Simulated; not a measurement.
Relaxation path of C2H8AlN (intended: SMILES NC[CH2][AlH2]) (torsions set: N1-C2-C3-Al4 = -60 deg, H5-N1-C2-C3 = 180 deg, C2-C3-Al4-H11 = -120 deg). Calculation: PBE0/def2-TZVP, restricted as run.

SMILES: [AlH2][CH2]CN
```xyz
12

N     -1.4419    -0.5743    -0.5486
C     -0.1581    -1.0794    -0.0672
C      0.4941    -0.0966     0.9100
Al     0.8274     1.6763     0.0436
H     -1.8527    -1.2722    -1.2107
H     -1.2784     0.3114    -1.0807
H     -0.3212    -2.0573     0.4362
H      0.5135    -1.2451    -0.9377
H     -0.1686     0.0664     1.7862
H      1.4686    -0.4979     1.2606
H      2.3153     2.2464    -0.0589
H     -0.3980     2.5222    -0.5327
```
Charge 0, spin multiplicity 1.

Energy above the end point at the optimiser's evaluations (trial steps that it rejected included):

(evaluation, kcal/mol): (1, 24.10); (4, 21.12); (6, 20.27); (9, 19.67); (12, 19.02); (14, 18.33); (17, 13.15); (19, 6.34); (22, 0.97); (25, 0.09); (27, 0.01); (30, 0.00)

Distances along the way (Å):

| evaluation | N1–Al4 |
|---|---|
| 1 | 3.25 |
| 6 | 3.37 |
| 12 | 3.14 |
| 18 | 2.42 |
| 24 | 2.07 |
| 30 | 2.07 |

Outcome: it rearranges (formed N1–Al4); minimum (C1). The intended structure (SMILES NC[CH2][AlH2]) lies 19.4 kcal/mol higher at this level.
